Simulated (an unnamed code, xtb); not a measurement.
Relative energy of two structures of C2H8CdN2

We compare I, `C[N](C)[Cd][NH2]`, a singlet, with II, a singlet given by its coordinates. Both are isolated molecules in the gas phase, relaxed with PBE0-D4/def2-SVP; the shapes shown needn't be the lowest conformers.

I (Å):

```json
{"atom": "C", "x (Å)": "-1.2236", "y (Å)": "-1.0410", "z (Å)": "-0.8296"}
{"atom": "C", "x (Å)": "0.7881", "y (Å)": "-1.5559", "z (Å)": "0.3565"}
{"atom": "Cd", "x (Å)": "0.2083", "y (Å)": "1.4085", "z (Å)": "0.2162"}
{"atom": "N", "x (Å)": "-0.0458", "y (Å)": "-0.5266", "z (Å)": "-0.1923"}
{"atom": "N", "x (Å)": "0.3566", "y (Å)": "3.3824", "z (Å)": "0.4732"}
{"atom": "H", "x (Å)": "-1.8845", "y (Å)": "-1.6104", "z (Å)": "-0.1376"}
{"atom": "H", "x (Å)": "-0.9725", "y (Å)": "-1.7371", "z (Å)": "-1.6596"}
{"atom": "H", "x (Å)": "-1.8349", "y (Å)": "-0.2347", "z (Å)": "-1.2662"}
{"atom": "H", "x (Å)": "0.2793", "y (Å)": "-2.1639", "z (Å)": "1.1385"}
{"atom": "H", "x (Å)": "1.6987", "y (Å)": "-1.1389", "z (Å)": "0.8163"}
{"atom": "H", "x (Å)": "1.1237", "y (Å)": "-2.2744", "z (Å)": "-0.4231"}
{"atom": "H", "x (Å)": "0.3182", "y (Å)": "3.6877", "z (Å)": "1.4436"}
{"atom": "H", "x (Å)": "1.1882", "y (Å)": "3.8044", "z (Å)": "0.0643"}
```

II (Å):

```yaml
atoms:
  - { symbol: C, position_ang: [-1.0479, -1.3789, -1.2822] }
  - { symbol: C, position_ang: [0.5625, 2.8415, 1.2945] }
  - { symbol: Cd, position_ang: [0.1899, 0.9673, 0.4392] }
  - { symbol: N, position_ang: [-0.1080, -0.8589, -0.3424] }
  - { symbol: N, position_ang: [0.8107, -1.7834, 0.1660] }
  - { symbol: H, position_ang: [-1.6826, -2.1892, -0.8551] }
  - { symbol: H, position_ang: [-0.5608, -1.8061, -2.1888] }
  - { symbol: H, position_ang: [-1.7286, -0.5828, -1.6261] }
  - { symbol: H, position_ang: [0.7248, 2.7430, 2.3780] }
  - { symbol: H, position_ang: [1.3548, -2.2088, -0.5937] }
  - { symbol: H, position_ang: [0.3247, -2.5598, 0.6299] }
  - { symbol: H, position_ang: [1.4549, 3.3038, 0.8478] }
  - { symbol: H, position_ang: [-0.2944, 3.5122, 1.1329] }
```

Close contacts (Å): C1–N4 1.43, C2–Cd3 2.09, Cd3–N4 2.01, N4–N5 1.40, C1–H6 1.11, C1–H7 1.11, C1–H8 1.10, C2–H9 1.10, C2–H12 1.10, C2–H13 1.10, N5–H10 1.03, N5–H11 1.03.

**Question.** Estimate E(II) − E(I) at the level CCSD(T)/def2-SVP + ΔMP2/def2-TZVPP.

**Answer.** Calculated at CCSD(T)/def2-SVP + ΔMP2/def2-TZVPP: E(II) − E(I) = +0.909 eV, so structure I lies lower.

How the difference moves with the method:

| level | geometry | E(II) − E(I) (eV) | departure from the last row (eV) | job, with rough time for the two |
| --- | --- | --- | --- | --- |
| PBE0-D4/def2-SVP | PBE0-D4/def2-SVP | +0.750 | −0.159 | optimisation, 1.9 min |
| HF/def2-SVP | PBE0-D4/def2-SVP | +0.854 | −0.054 | part of the CCSD(T) run |
| MP2/def2-SVP | PBE0-D4/def2-SVP | +0.884 | −0.025 | part of the CCSD(T) run |
| CCSD(T)/def2-SVP | PBE0-D4/def2-SVP | +0.848 | −0.061 | single point |
| CCSD(T)/def2-SVP + ΔMP2/def2-TZVPP | PBE0-D4/def2-SVP | +0.909 |  | single point, 1.7 min |

The levels shown agree on the order. The largest departure from CCSD(T)/def2-SVP + ΔMP2/def2-TZVPP is that of PBE0-D4/def2-SVP, 0.159 eV. Levels run at GFN2-xTB geometries aren't shown. The last row adds to CCSD(T) the change of the MP2 difference between the two basis sets, here +0.061 eV.

With thermal terms from frequencies at re-optimised GFN2-xTB minima (ideal gas, soft modes damped towards free rotors, one conformer each, 298.15 K, 1 atm): the zero-point term adds −0.013 eV; ΔH is +0.905 and ΔG +0.876 eV.

The correlated steps freeze 4 core orbitals. Atoms past krypton carry core potentials in the def2 sets and no spin–orbit term is included. Codes used: unnamed code, xtb 6.7.1; the last row on 2 threads of Arm Neoverse V2 on a shared host.
